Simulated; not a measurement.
Question: The mean radii <r> (bohr) of the occupied orbitals of an atom or ion are listed with their occupations. Calculated with a radial shooting solver on a logarithmic mesh with Libxc functionals: Dirac Kohn-Sham, PBEsol, spin-unpolarised, spherical densities, finite nucleus; Fermi nuclear charge, rms radius of each element as measured or else 0.836 A^(1/3) + 0.57 fm.

orbital      occ.      <r>
1s1/2           2  0.01163
2s1/2           2  0.04786
2p1/2           2  0.03805
2p3/2           4  0.04974
3s1/2           2   0.1254
3p1/2           2   0.1169
3p3/2           4   0.1378
3d3/2           4   0.1180
3d5/2           6   0.1240
4s1/2           2   0.2701
4p1/2           2   0.2666
4p3/2           4   0.3061
4d3/2           4   0.2992
4d5/2           6   0.3104
4f5/2           6   0.2921
4f7/2           8   0.2974
5s1/2           2   0.5462
5p1/2           2   0.5610
5p3/2           4   0.6439
5d3/2           4   0.7008
5d5/2           6   0.7291
6s1/2           2    1.209
6p1/2           2    1.345
6p3/2           4    1.633
5f5/2           6    1.031
5f7/2           8    1.072
6f5/2    0.428571    8.814
6f7/2    0.571429    8.839

Name the element and its charge. Open shells, if any, are shared by 2j + 1.

Answer: Z = 102, nobelium, charge +1: No+ in [Rn] 5f14 6f1. The 1s radius gives Z: for a bare nucleus <r> = (2 gamma + 1)/(2Z) with gamma = sqrt(1 - (Z/c)^2), 0.01145 bohr for Z = 102, and screening makes it slightly larger (0.01163 here). The occupations add up to 101, and the charge is Z minus that.

Time and hardware: the calculation behind this took 0.23 s (wall time) on one thread (processor not recorded).
